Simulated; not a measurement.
All-electron atom: Pu LIII in [Kr] 4d6.

All-electron calculation, scalar-relativistic Kohn-Sham, LDA (Slater exchange, VWN5 correlation), spin-polarised, spherical densities, finite nucleus; open shells are filled with parallel spins first (spin-orbit coupling, left out, can overturn this in heavy ions); Fermi nuclear charge, rms radius 5.8948 fm. Program: a radial shooting solver on a logarithmic mesh with Libxc functionals.

Energy parts (hartree):
part                       energy
total                 -27572.1855
kinetic                33013.9158
electron-nucleus      -65755.8420
Hartree                 5534.7895
exchange-correlation    -365.0489

Orbitals (lengths in bohr, moments of r in powers of bohr):
| orbital | occ. | eigenvalue (hartree) | <1/r> | <r^2> |
|---|---|---|---|---|
| 1s up | 1 | -4585.108 | 127.3 | 0.0002467 |
| 1s down | 1 | -4585.098 | 127.3 | 0.0002467 |
| 2s up | 1 | -944.4879 | 30.05 | 0.003671 |
| 2s down | 1 | -944.2697 | 30.05 | 0.003671 |
| 2p up | 3 | -796.8476 | 24.83 | 0.003314 |
| 2p down | 3 | -796.6541 | 24.83 | 0.003314 |
| 3s up | 1 | -311.0671 | 11.17 | 0.02310 |
| 3s down | 1 | -310.9181 | 11.17 | 0.02309 |
| 3p up | 3 | -270.0101 | 9.714 | 0.02476 |
| 3p down | 3 | -269.8498 | 9.717 | 0.02474 |
| 3d up | 5 | -236.2238 | 8.987 | 0.02048 |
| 3d down | 5 | -236.0206 | 8.987 | 0.02046 |
| 4s up | 1 | -141.1714 | 5.303 | 0.09319 |
| 4s down | 1 | -140.6874 | 5.302 | 0.09324 |
| 4p up | 3 | -126.3027 | 4.748 | 0.1039 |
| 4p down | 3 | -125.8285 | 4.744 | 0.1040 |
| 4d up | 5 | -112.9408 | 4.408 | 0.1040 |
| 4d down | 1 | -112.4631 | 4.405 | 0.1042 |
| 5s up | 0 | -79.83019 | 3.021 | 0.2750 |
| 5s down | 0 | -79.59025 | 3.013 | 0.2760 |
| 5p up | 0 | -73.15038 | 2.769 | 0.3065 |
| 5p down | 0 | -72.93430 | 2.761 | 0.3078 |

The highest occupied level is 4d down at -3060.3 eV. Spin moment in Bohr magnetons: 4. The density falls to 0.001 e/bohr^3 at r = 0.84 bohr. The electron density at the nucleus is 7.987e+06 e/bohr^3 (large components only). Summed over all electrons, <r^2> = 1.862 bohr^2, which gives a Langevin (diamagnetic) susceptibility term of -1.47 x 10^-6 cm^3/mol. For comparison, the ionisation energy in NIST's Atomic Spectra Database is 3072 eV (theoretical). In exact Kohn-Sham theory the highest level is minus the ionisation energy; the functional's error, spin-orbit coupling or QED terms that a run lacks, the filling of open shells and the uncertainty of a tabulated value can all part the two. The spin density at the nucleus is -149.1 e/bohr^3 (1s -26.0, 2s -113.9, 3s -27.6, 4s 18.4).

Timing: the calculation behind this took 0.2 s (wall time) on one thread (processor not recorded).
